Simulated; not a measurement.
Q: Successive ionisation energies (eV) of one element, from differences of total energies of ions in their ground configurations, starting at charge 66: 7707.9, 7921.3, 8094.0, 8267.6, 8441.9, 8616.7, 9467.2, 9622.1, 9774.6, 9971.7, 10129.4, 10284.7, 11376.6, 11548.8, 25004, 25422, 25832, 26385, 26814, 27234, 30749, 31186. All-electron calculation, scalar-relativistic Kohn-Sham, LDA (Slater exchange, VWN5 correlation), spin-polarised, spherical densities, finite nucleus; open shells are filled with parallel spins first (spin-orbit coupling, left out, can overturn this in heavy ions); Fermi nuclear charge, rms radius 5.7848 fm. Program: a radial shooting solver on a logarithmic mesh with Libxc functionals. Which element is it?

A: Thorium (Z = 90). The first species listed is Th66+ in [Ar] 3d6, the last Th87+ in [He] 2s1.

Cost: 23 timed runs behind this took 0.04 to 0.14 s of wall time each (median 0.11 s), on one thread (processor not recorded).
